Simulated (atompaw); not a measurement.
**Cutoff test, Nd (Z = 60), PAW (atompaw)**

```json
{
 "Element": "Nd",
 "Generator": "atompaw 4.2.0.5",
 "Type": "PAW",
 "Functional": "PBE",
 "Relativity": "scalar-relativistic",
 "Frozen core": "[Kr] 4d10",
 "Valence charge": "14",
 "Reference configuration": "4f3.5 5s2 5p6 5d0.5 6s2 6p0",
 "Partial waves": "5s (bound): rc 1.80 bohr; 6s (bound): rc 2.50 bohr; 5p (bound): rc 2.20 bohr; 6p (bound, empty): rc 3.00 bohr; 5d (bound): rc 3.00 bohr; 5d channel at 1.8 Ry: rc 3.00 bohr; 4f (bound): rc 1.30 bohr; 4f channel at 2.4 Ry: rc 1.30 bohr",
 "Local potential": "troulliermartins scheme with l = 4 at -0.5 Ry, radius 2.85 bohr",
 "Core correction": "smooth core density matched at 2.90 bohr",
 "Augmentation charge": "gaussian compensation charge, radius 2.60 bohr; PAW radius 3.00 bohr; waves and projectors: custom polynom vanderbiltortho"
}
```

The pseudo-atom Hamiltonian at the reference potential is diagonalised in spherical Bessel functions j_l(qr) that vanish at 20 bohr, with q² up to the cutoff. All-electron valence levels (Ry): 5s -3.0903, 6s -0.2720, 5p -1.7171, 6p -0.0954, 5d -0.1774, 4f -0.3057.

**Question.** How do the lowest levels (Ry) of each channel move with the cutoff, and are there ghosts?

**Answer.**

```tsv
cutoff (Ry)	s #1	s #2	p #1	p #2	d #1	f #1	Σ f·Δε (mRy)
8	-3.0801	-0.2717	-1.6361	-0.0952	-0.1749	0.0905	1894.6
12	-3.0832	-0.2719	-1.7141	-0.0953	-0.1770	0.0904	1418.9
21	-3.0900	-0.2720	-1.7167	-0.0954	-0.1774	0.0904	1388.9
30	-3.0901	-0.2720	-1.7170	-0.0954	-0.1774	0.0904	1386.9
45	-3.0903	-0.2720	-1.7170	-0.0954	-0.1774	-0.0635	847.8
55	-3.0903	-0.2720	-1.7170	-0.0954	-0.1774	-0.2515	189.9
70	-3.0903	-0.2720	-1.7170	-0.0954	-0.1774	-0.2989	23.9
100	-3.0903	-0.2720	-1.7170	-0.0954	-0.1774	-0.3029	9.8
120	-3.0903	-0.2720	-1.7170	-0.0954	-0.1774	-0.3051	2.1
180	-3.0903	-0.2720	-1.7170	-0.0954	-0.1774	-0.3056	0.5
230	-3.0903	-0.2720	-1.7170	-0.0954	-0.1774	-0.3057	0.2
400	-3.0903	-0.2720	-1.7170	-0.0954	-0.1774	-0.3057	0.0
```

Result: no extra level below or beside the all-electron valence levels (s, p, d, f tested); 10 mRy is reached at 100 Ry and 1 mRy at 180 Ry.

The atompaw run behind this took 13 s (wall time) on one thread (processor not recorded).
